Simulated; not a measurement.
Reactions of CH3F3Ge, SMILES `F[C](F)(F)[GeH3]`.

Isolated molecules relaxed with PBE0-D4/def2-TZVP; ΔE leaves out vibrations. CCSD(T)/CBS is the MP2 limit (def2-TZVPP, def2-QZVPP) plus CCSD(T) − MP2 in def2-TZVPP, frozen cores. This one scheme is used for every species, atoms too. DFT in def2-TZVPP. No spin–orbit coupling; open shells (•) take unrestricted orbitals. Spin–orbit coupling would lower the free atoms: a little for C, F; clearly for Ge. For Ge outer-core shells are correlated without core-valence functions, so the limit isn't a true one: a few kJ/mol of doubt a bond, and 10 to 20 or more in all where bonds break to atoms. Scalar relativity is left out up to krypton. One conformer a species, not always the lowest.

```json
{"reaction": "`F[C](F)(F)[GeH3]` + `BC` → `B[CH2][GeH3]` + `FC(F)F`", "B2PLYP (kJ/mol)": "-43", "ωB97M-V (kJ/mol)": "-40", "CCSD/CBS(def2) (kJ/mol)": "-47", "PBE0-D4 (kJ/mol)": "-46", "CCSD(T)/CBS(def2) (kJ/mol)": "-48"}
{"reaction": "`F[C](F)(F)[GeH3]` + `FC1OC1(F)F` → `FC(F)(F)C1(F)OC1(F)F` + GeH₄", "B2PLYP (kJ/mol)": "15", "ωB97M-V (kJ/mol)": "8", "CCSD/CBS(def2) (kJ/mol)": "13", "PBE0-D4 (kJ/mol)": "8", "CCSD(T)/CBS(def2) (kJ/mol)": "12"}
{"reaction": "`F[C](F)(F)[GeH3]` + `C=CCS` → `C=CCSC(F)(F)F` + GeH₄", "B2PLYP (kJ/mol)": "10", "ωB97M-V (kJ/mol)": "3", "CCSD/CBS(def2) (kJ/mol)": "10", "PBE0-D4 (kJ/mol)": "3", "CCSD(T)/CBS(def2) (kJ/mol)": "7"}
{"reaction": "`F[C](F)(F)[GeH3]` → C• + 3 F• + Ge• + 3 H•", "B2PLYP (kJ/mol)": "2605", "ωB97M-V (kJ/mol)": "2644", "CCSD/CBS(def2) (kJ/mol)": "2599", "PBE0-D4 (kJ/mol)": "2634", "CCSD(T)/CBS(def2) (kJ/mol)": "2650"}
{"reaction": "`F[C](F)(F)[GeH3]` + H₂O → `O[C](F)(F)[GeH3]` + H–F", "B2PLYP (kJ/mol)": "7", "ωB97M-V (kJ/mol)": "7", "CCSD/CBS(def2) (kJ/mol)": "4", "PBE0-D4 (kJ/mol)": "4", "CCSD(T)/CBS(def2) (kJ/mol)": "2"}
{"reaction": "`F[C](F)(F)[GeH3]` + `F[SiH2][AlH2]` → `F[SiH]([AlH2])[GeH3]` + `FC(F)F`", "B2PLYP (kJ/mol)": "-56", "ωB97M-V (kJ/mol)": "-53", "CCSD/CBS(def2) (kJ/mol)": "-59", "PBE0-D4 (kJ/mol)": "-67", "CCSD(T)/CBS(def2) (kJ/mol)": "-59"}
{"reaction": "`F[C](F)(F)[GeH3]` + H₂ → `F[CH](F)[GeH3]` + H–F", "B2PLYP (kJ/mol)": "-40", "ωB97M-V (kJ/mol)": "-32", "CCSD/CBS(def2) (kJ/mol)": "-50", "PBE0-D4 (kJ/mol)": "-38", "CCSD(T)/CBS(def2) (kJ/mol)": "-47"}
{"reaction": "`F[C](F)(F)[GeH3]` + `BS` → `B[S][GeH3]` + `FC(F)F`", "B2PLYP (kJ/mol)": "-80", "ωB97M-V (kJ/mol)": "-75", "CCSD/CBS(def2) (kJ/mol)": "-81", "PBE0-D4 (kJ/mol)": "-83", "CCSD(T)/CBS(def2) (kJ/mol)": "-80"}
{"reaction": "`F[C](F)(F)[GeH3]` + `OCBCl` → `ClBC[O][GeH3]` + `FC(F)F`", "B2PLYP (kJ/mol)": "-57", "ωB97M-V (kJ/mol)": "-49", "CCSD/CBS(def2) (kJ/mol)": "-55", "PBE0-D4 (kJ/mol)": "-47", "CCSD(T)/CBS(def2) (kJ/mol)": "-53"}
{"reaction": "`F[C](F)(F)[GeH3]` + CH₄ → `C[C](F)(F)[GeH3]` + H–F", "B2PLYP (kJ/mol)": "6", "ωB97M-V (kJ/mol)": "6", "CCSD/CBS(def2) (kJ/mol)": "-9", "PBE0-D4 (kJ/mol)": "3", "CCSD(T)/CBS(def2) (kJ/mol)": "-10"}
```

Largest T1 diagnostic: 0.015, for `BS`.

Wall-clock times of runs on species here (2 to 13 atoms): PBE0-D4/def2-TZVPP single point (22 runs), 0.05 to 8.5 s each on 2 to 4 threads, plus one NVIDIA H100 GPU for 2 of the runs; CCSD(T)/def2-QZVPP single point (8 runs), 0.15 to 44 s each on 2 to 4 threads, plus one NVIDIA H100 GPU for one of the runs; MP2/def2-QZVPP single point (14 runs), 6 to 34 s each on 2 to 4 threads, plus one NVIDIA H100 GPU for 2 of the runs; PBE0-D4/def2-TZVP vibrational analysis (18 runs), 0.15 s to 2.3 min each on 2 to 4 threads, plus one NVIDIA H100 GPU for one of the runs. They ran on various AMD EPYC, Arm Neoverse and Intel Xeon processors (where recorded). Some hosts and some GPUs were shared, so the times are rough. The program was a development build.
